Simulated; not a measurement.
Gas-phase electronic energies from the program, PBE0-D4/def2-TZVP geometries. CCSD(T)/CBS adds triple-zeta CCSD(T) − MP2 to the extrapolated MP2 energy (def2 sets, frozen cores). This one scheme is used for every species. Functionals use def2-TZVPP. B3LYP here is the variant with VWN-RPA as its local correlation; programs differ in this. Each species was taken in one conformer, which may not be the lowest.

Consider the formal hydrolysis of a C–B bond: `OBCS[SiH3]` + H₂O → `OCS[SiH3]` + `BO`.

```tsv
level	ΔE (kcal/mol)
PBE-D4	20.4
revPBE-D4	20.3
B3LYP-D4	20.3
r2SCANh-D4	21.4
ωB97X-V	20.5
r2SCAN0	21.7
CCSD/def2-SVP	19.5
MP2/CBS(def2)	24.5
```

Q: What does CCSD(T)/CBS give? (An estimate is asked.)

A: Computed: +23.0 kcal/mol. The listed levels differ from it by -2.6, -2.7, -2.7, -1.6, -2.5, -1.3, -3.5, 1.5 kcal/mol.

Q: What do rigid-rotor, harmonic-oscillator terms from PBE0-D4/def2-TZVP frequencies (298.15 K, 1 bar) make of the CCSD(T)/CBS value? (An estimate is asked.)

A: Computed: ΔZPE = +0.6 kcal/mol, ΔH = +22.9 kcal/mol, ΔS = 3 J/(mol·K), ΔG = +22.6 kcal/mol. Modes under 50 cm⁻¹ make the entropy rough.

Largest T1 diagnostic among the species: 0.014.

From PBE to PBE0 (25 % exact exchange), in def2-TZVPP and without D4, ΔE moves by +1.3 kcal/mol. At CCSD(T), def2-SVP lies −3.8 kcal/mol from the extrapolated value and def2-TZVPP −1.0 kcal/mol. Leaving LDA and LC-ωPBE aside and taking each functional with its dispersion term where it has one, the values, not all of them listed here, spread over 3.3 kcal/mol, from BLYP-D4 to PBE-QIDH. LDA lies +0.7 kcal/mol from PBE without D4.

CCSD(T)/CBS has its own doubt, a few kJ/mol and more with outer-core shells, so smaller differences from it don't rank the levels.

Wall-clock times of runs on species here (3 to 12 atoms): revPBE-D4/def2-TZVPP single point (4 runs), 0.2 to 3 s each; PBE0-D4/def2-TZVPP single point (4 runs), 0.2 to 4.9 s each; r2SCANh-D4/def2-TZVPP single point (4 runs), 0.4 to 7.5 s each; PBE0-D4/def2-TZVP vibrational analysis (4 runs), 0.8 s to 5.4 min each. They ran on 2 to 4 threads of Arm Neoverse V1 or Intel Xeon Platinum 8259CL (where recorded). Some hosts were shared, so the times are rough. The program was a development build.
